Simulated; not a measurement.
A set of 12 reactions (group exchange), with CCSD(T)/CBS values in kJ/mol:

```
                                                                 reaction      ΔE
`[OH][InH][CH2][SiH3]` + `C/N=C/Cl` → `[SiH3]/N=C/Cl` + `C[CH2][InH][OH]`   -38.4
                `C[N](C)[GaH2]` + `C[SiH3]` → `[SiH3][CH2][GaH2]` + `CNC`    58.5
                 `[BH2][SbH][CH3]` + `C=CCC` → `BC(=C)CC` + `[CH3][SbH2]`   -12.8
                                `CC(C)N` + `C=C=C=N` → `CC=C=C=N` + `CCN`    -2.4
              `C[N](C)[In]([OH])[F]` + CH₄ → `[CH3][In]([OH])[F]` + `CNC`    19.2
                  `[F][GaH][SH]` + `O/C=C\F` → `[OH][GaH][F]` + `F/C=C\S`     5.1
                                          `CBBOC` + `CF` → `CBCF` + `BOC`   -33.1
              `[F][AlH][SiH2]Cl` + `O=CF` → `[F][AlH][F]` + `O=C[SiH2]Cl`  -167.2
              `B[SiH2]N[SiH2]F` + `[SnH4]` → `F[SiH2][SnH3]` + `B[SiH2]N`    59.1
       `BOC[SiH3]` + `[AlH]1[SiH2][S]1` → `[SiH3][SiH]1[AlH][S]1` + `BOC`   -32.2
                     `N=C[Si](N)(O)S` + `FBS` → `N=CB(F)S` + `N[SiH](O)S`     4.4
                            `CCCCCCCS` + `CCCCCC` → `CCCCCCCCCCS` + `CCC`    -2.9
```

Isolated molecules relaxed with PBE0-D4/def2-TZVP; ΔE leaves out vibrations. CBS: MP2 limit from def2 TZ/QZ plus the TZ coupled-cluster correction, frozen cores. This one scheme is used for every species. Double bonds are as drawn, so ΔE can hold a change between cis and trans. Functionals use def2-TZVPP. B3LYP here is the variant with VWN-RPA as its local correlation; programs differ in this. Elements past krypton have def2 core potentials. For Ga, In, Sb, Sn outer-core shells are correlated without core-valence functions, which leaves a few kJ/mol of doubt a bond. Scalar relativity is left out up to krypton. One conformer a species, not always the lowest.

(1) Give the mean, mean absolute and largest difference (level minus CCSD(T)/CBS, kJ/mol) for: PBE-D4, r2SCAN-D4, ωB97X-V, B2PLYP, PBE, PBE0, B3LYP, MP2/def2-TZVPP, SCS-MP2/def2-TZVPP, CCSD/def2-TZVPP, CCSD(T)/def2-TZVPP, MP2/def2-QZVPP, HF/CBS(def2), MP2/CBS(def2). (An estimate is asked.)

The largest T1 diagnostic in the set is 0.016, for `C=C=C=N` (customary mark 0.02).

CCSD(T)/CBS is a level of theory with its own doubt, and the functionals carry their triple-zeta basis error, so these figures describe this set and don't rank the functionals.

Answers

(1) The program gave:
```csv
level,mean,mean absolute,largest
PBE-D4,1.2,7.3,35.6
r2SCAN-D4,0.7,4.6,18.9
ωB97X-V,1.5,4.2,18.8
B2PLYP,-1.5,3.5,-6.2
PBE,-0.4,8.4,36.0
PBE0,-0.5,8.0,30.7
B3LYP,-2.7,6.5,12.8
MP2/def2-TZVPP,-0.3,3.6,10.6
SCS-MP2/def2-TZVPP,-0.7,3.3,8.1
CCSD/def2-TZVPP,0.3,1.9,5.2
CCSD(T)/def2-TZVPP,1.1,2.2,7.5
MP2/def2-QZVPP,-1.1,3.6,-9.3
HF/CBS(def2),-3.6,7.3,11.7
MP2/CBS(def2),-1.4,3.3,-10.5
```

Wall-clock times of runs on species here (4 to 33 atoms): PBE-D4/def2-TZVPP single point (46 runs), 0.3 to 4.5 s each on 2 to 11 threads, plus one NVIDIA H100 GPU for 5 of the runs; wB97X-V/def2-TZVPP single point (46 runs), 0.75 to 16 s each on 2 to 11 threads, plus one NVIDIA H100 GPU for 5 of the runs; MP2/def2-QZVPP single point (37 runs), 4.8 to 39 s each on 2 to 11 threads, plus one NVIDIA H100 GPU for 5 of the runs; PBE0-D4/def2-TZVP vibrational analysis (40 runs), 1.7 s to 3.4 min each on 2 to 4 threads. They ran on various AMD EPYC, Arm Neoverse and Intel Xeon processors (where recorded). Some hosts and some GPUs were shared, so the times are rough. The program was a development build.
